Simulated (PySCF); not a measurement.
## Si2GeH6SF2

The system: Si2GeH6SF2, a small molecule; neutral, singlet. The structure, one conformer, was relaxed in the gas phase by PBE0-D3(BJ)/def2-SVP. No frequency run checks that it is a minimum.

SMILES: [F][Ge]([F])([SiH3])[S][SiH3]

```
atom   x (Å)   y (Å)   z (Å)
 Ge1   0.461  -0.500  -0.231
 Si2   2.733   0.206  -0.301
  F3   0.335  -2.220  -0.439
  S4  -0.680   0.116   1.545
 Si5  -2.634   0.278   0.611
  F6  -0.442   0.093  -1.599
  H7   3.304   0.014   1.062
  H8   3.462  -0.610  -1.311
  H9   2.729   1.649  -0.672
 H10  -3.570   0.361   1.767
 H11  -2.926  -0.929  -0.207
 H12  -2.733   1.515  -0.210
```

Shieldings: GIAO PBE0/pcSseg-1. Shifts are against computed references at the same level: H TMS (σ 31.27 ppm), Si TMS (σ 352.0 ppm). Core levels by delta-SCF with SCAN, pcX-2 on the ionised atom and pcseg-1 elsewhere, spin-free X2C (2p3/2 is the spin-free 2p value less a third of a first-order spin-orbit splitting); from the vacuum level, for chosen atoms.

Task: Give the shieldings and core levels atom by atom.

Result: 
| atoms | bonded to | σ (ppm) | δ (ppm) | core level (eV) |
| --- | --- | --- | --- | --- |
| Ge1 | 2 F + 1 S + 1 Si | 1217.3 | - | - |
| Si2 | 1 Ge + 3 H | 446.3 | -94.3 | 2p3/2 107.49 |
| F3 | 1 Ge | 286.8 | - | 1s 691.24 |
| S4 | 1 Ge + 1 Si | 702.0 | - | 2p3/2 168.99 |
| Si5 | 1 S + 3 H | 404.2 | -52.2 | 2p3/2 107.37 |
| F6 | 1 Ge | 305.6 | - | 1s 691.38 |
| H7 H8 H9 | 1 Si | 27.37 | 3.90 | - |
| H10 H11 H12 | 1 Si | 26.48 | 4.79 | - |

Values are those of this one static structure, with the three H of a rotating XH3 group averaged; atoms that internal rotation interchanges would show their mean in an NMR spectrum.

Task: By CAM-B3LYP/def2-SVPD (TDDFT singlets, Tamm-Dancoff triplets, ionisation by delta-SCF), where does absorption start, and what does vertical ionisation take?

Result: The lowest singlet lies at 5.86 eV (f 0.015), the strongest of the first 6 at 7.33 eV (f 0.184), the lowest triplet at 5.38 eV; vertical ionisation takes 9.87 eV.

Shieldings and excitations lack spin-orbit coupling, which matters at and next to atoms heavier than Zn.

Cost: 3 timed runs behind this (inputs of 12 atoms) needed 40 s to 3.8 min of wall time each, on one thread of Arm Neoverse V1. Among them: PBE0/pcSseg-1 NMR shielding, 40 s; TDDFT CAM-B3LYP/def2-SVPD, 3.8 min. This isn't a like-for-like benchmark. The hosts were shared, so the times are rough.
